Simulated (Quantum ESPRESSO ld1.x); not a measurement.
The run below uses ld1.x (Quantum ESPRESSO 7.5).

```
 &input
    zed=76.0,
    iswitch=1,
    rel=2,
    dft='EV93',
    config='[Xe] 4f14 5d6 6s1',
    rel_dist='energy',
    verbosity='high',
    lsmall=.true.,
    prefix='ld1',
    max_out_wfc=37,
    file_charge='ld1.rho',
 /
```

Output (excerpt):

```
     Program LD1 v.7.5 starts

     --------------------------- All-electron run ----------------------------

     dirac relativistic calculation

     atomic number is 76.00
     dft =EV93   lsd =0 sic =0 latt =0  beta=0.20 tr2=1.0E-14
     Exchange-correlation= EV93
                           (   1   4  25   0   0   0   0)
     mesh =2117 r(mesh) =  99.21276 a.u. xmin = -8.00 dx = 0.00800
     1 Ry =  13.60569312 eV, c = 137.03599908

     n l j   nl                  e(Ry)          e(Ha)          e(eV)
     Spin orbit split results
     1 0 0.5 1S 1( 2.00)   -5422.970273139   -2711.485136570 -73783.2693515
     2 0 0.5 2S 1( 2.00)    -944.294576553    -472.147288276 -12847.7822263
     2 1 0.5 2P 1( 2.00)    -903.557704546    -451.778852273 -12293.5288470
     2 1 1.5 2P 1( 4.00)    -791.082722759    -395.541361379 -10763.2287608
     3 0 0.5 3S 1( 2.00)    -220.202256640    -110.101128320  -2996.0043288
     3 1 0.5 3P 1( 2.00)    -202.093348151    -101.046674076  -2749.6200771
     3 1 1.5 3P 1( 4.00)    -177.557396219     -88.778698109  -2415.7914447
     4 0 0.5 4S 1( 2.00)     -46.949463914     -23.474731957   -638.7799983
     4 1 0.5 4P 1( 2.00)     -39.363317755     -19.681658877   -535.5652217
     4 1 1.5 4P 1( 4.00)     -33.610398060     -16.805199030   -457.2927617
     3 2 1.5 3D 1( 4.00)    -147.476805127     -73.738402563  -2006.5241533
     3 2 2.5 3D 1( 6.00)    -142.162219119     -71.081109560  -1934.2155270
     5 0 0.5 5S 1( 2.00)      -7.273410222      -3.636705111    -98.9597874
     5 1 0.5 5P 1( 2.00)      -4.950687469      -2.475343735    -67.3575345
     5 1 1.5 5P 1( 4.00)      -4.063153186      -2.031576593    -55.2820154
     4 2 1.5 4D 1( 4.00)     -21.223114663     -10.611557331   -288.7551852
     4 2 2.5 4D 1( 6.00)     -20.156858997     -10.078429499   -274.2480378
     4 3 2.5 4F 1( 6.00)      -4.485183298      -2.242591649    -61.0240276
     4 3 3.5 4F 1( 8.00)      -4.279105352      -2.139552676    -58.2201943
     5 2 1.5 5D 1( 4.00)      -1.070528703      -0.535264352    -14.5652850
     5 2 2.5 5D 1( 2.00)      -0.990957269      -0.495478634    -13.4826605
     6 0 0.5 6S 1( 1.00)      -0.951085837      -0.475542918    -12.9401820
     Averaged results
     1 0     1S 1( 2.00)   -5422.970273139   -2711.485136570 -73783.2693515
     2 0     2S 1( 2.00)    -944.294576553    -472.147288276 -12847.7822263
     2 1     2P 1( 6.00)    -828.574383354    -414.287191677 -11273.3287895
     3 0     3S 1( 2.00)    -220.202256640    -110.101128320  -2996.0043288
     3 1     3P 1( 6.00)    -185.736046863     -92.868023431  -2527.0676555
     4 0     4S 1( 2.00)     -46.949463914     -23.474731957   -638.7799983
     4 1     4P 1( 6.00)     -35.528037958     -17.764018979   -483.3835817
     3 2     3D 1(10.00)    -144.288053522     -72.144026761  -1963.1389775
     5 0     5S 1( 2.00)      -7.273410222      -3.636705111    -98.9597874
     5 1     5P 1( 6.00)      -4.358997947      -2.179498973    -59.3071884
     4 2     4D 1(10.00)     -20.583361264     -10.291680632   -280.0508968
     4 3     4F 1(14.00)      -4.367424472      -2.183712236    -59.4218371
     5 2     5D 1( 6.00)      -1.022785842      -0.511392921    -13.9157103
     6 0     6S 1( 1.00)      -0.951085837      -0.475542918    -12.9401820

     final scf error:  5.6E-15 reached in  32 iterations

     Etot =  -34569.386359 Ry,  -17284.693179 Ha, -470340.462249 eV

     Ekin =   39252.994509 Ry,   19626.497255 Ha,  534064.197454 eV
     Encl =  -86582.465465 Ry,  -43291.232733 Ha,-1178014.454955 eV
     Eh   =   13447.886558 Ry,    6723.943279 Ha,  182967.817660 eV
     Exc  =    -687.801961 Ry,    -343.900980 Ha,   -9358.022408 eV
```

Run on one thread of a shared host, so times are rough (Intel(R) Xeon(R) Processor @ 2.60GHz): 0.74 s of CPU time, 0.75 s wall, 32 iterations on 2117 mesh points.
